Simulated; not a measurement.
Reaction (formal exchange of groups at a B–C bond): `BC(=O)OC` + `C[SiH2]SC#N` → `B[SiH2]SC#N` + `COC(C)=O`

Computed with an electronic-structure code on PBE0-D4/def2-TZVP structures; ΔE is electronic, products minus reactants. CCSD(T)/CBS is the MP2 limit (def2-TZVPP, def2-QZVPP) plus CCSD(T) − MP2 in def2-TZVPP, frozen cores. DFT in def2-TZVPP. B3LYP here is the variant with VWN-RPA as its local correlation; programs differ in this. Each species was taken in one conformer, which may not be the lowest. Close contacts that the SMILES don't draw, and that count in the energies: S···B 2.08 Å in `B[SiH2]SC#N`.

`BC(=O)OC`:

Cartesian coordinates in Å:
```
B -1.038 -0.402 1.762
C -0.055 -0.202 0.571
O 1.069 -0.583 0.825
O -0.425 0.329 -0.586
C 0.604 0.441 -1.575
H -1.594 -1.449 1.882
H -1.112 0.443 2.598
H 1.002 -0.543 -1.824
H 0.130 0.893 -2.443
H 1.416 1.071 -1.210
```

`C[SiH2]SC#N`:

Cartesian coordinates in Å:
```
C 0.431 0.593 -1.118
Si -0.831 -0.506 -0.319
S 0.056 -1.613 1.340
C 0.594 -0.255 2.174
N 0.973 0.674 2.747
H -0.028 1.149 -1.939
H 0.821 1.310 -0.392
H 1.263 0.008 -1.514
H -1.294 -1.613 -1.193
H -1.986 0.253 0.213
```

`B[SiH2]SC#N`:

```xyz
9

B    -0.837   -1.031    0.096
Si    0.680   -0.484   -1.005
S    -0.797    1.040   -0.135
C     0.126    1.547    1.182
N     0.730    1.930    2.089
H    -1.823   -1.344   -0.506
H    -0.685   -1.299    1.246
H     0.598   -0.289   -2.473
H     2.007   -0.071   -0.494
```

`COC(C)=O`:

Z-matrix (Å, degrees):
```
C
O 1 1.423
H 1 1.088 2 105.9
H 1 1.091 2 110.7 3 119.7
H 1 1.091 2 110.7 3 -119.7
C 2 1.341 1 115.2 3 180.0
O 6 1.201 2 123.3 1 -0.0
C 6 1.498 2 111.1 1 180.0
H 8 1.087 6 109.5 2 179.6
H 8 1.092 6 109.9 2 -59.4
H 8 1.092 6 109.9 2 58.5
```

| level | ΔE (kJ/mol) | difference from CCSD(T)/CBS |
| --- | --- | --- |
| PBE-D4 | 19.8 | -19.9 |
| B3LYP-D4 | 45.5 | 5.8 |
| ωB97X-V | 40.1 | 0.4 |
| ωB97M-V | 37.8 | -1.9 |
| r2SCAN | 31.8 | -7.9 |
| PBE0 | 24.5 | -15.2 |
| B3LYP | 47.5 | 7.8 |
| HF/def2-TZVPP | 83.9 | 44.2 |
| MP2/def2-TZVPP | 36.0 | -3.7 |
| SCS-MP2/def2-TZVPP | 44.8 | 5.1 |
| CCSD/def2-TZVPP | 44.8 | 5.1 |
| CCSD(T)/def2-TZVPP | 38.2 | -1.5 |
| HF/def2-QZVPP | 84.7 | 45.0 |
| SCS-MP2/def2-QZVPP | 46.4 | 6.7 |
| MP2/CBS(def2) | 37.5 | -2.2 |
| CCSD/CBS(def2) | 46.3 | 6.6 |
| CCSD(T)/CBS | 39.7 | 0 |

Largest T1 diagnostic among the species: 0.018.

From PBE to PBE0 (25 % exact exchange), in def2-TZVPP and without D4, ΔE moves by +3.6 kJ/mol. In def2-TZVPP, CCSD(T) changes the Hartree–Fock value by −45.7 kJ/mol (the triples alone add −6.6 kJ/mol) and MP2 changes it by −47.9 kJ/mol.

CCSD(T)/CBS has its own doubt, a few kJ/mol and more with outer-core shells, so smaller differences from it don't rank the levels.

Wall-clock times of runs on species here (9 to 11 atoms): PBE-D4/def2-TZVPP single point (4 runs), 2 to 3.9 s each; B3LYP-D4/def2-TZVPP single point (4 runs), 3.8 to 8 s each; wB97X-V/def2-TZVPP single point (4 runs), 6.5 to 13 s each; wB97M-V/def2-TZVPP single point (4 runs), 9 to 19 s each; PBE0-D4/def2-TZVP relaxation (4 runs), 20 to 55 s each; PBE0-D4/def2-TZVP vibrational analysis (3 runs), 2.2 to 3.3 min each. They ran on 2 to 4 threads of various Arm Neoverse and Intel Xeon processors. The hosts were shared, so the times are rough. The program was a development build.
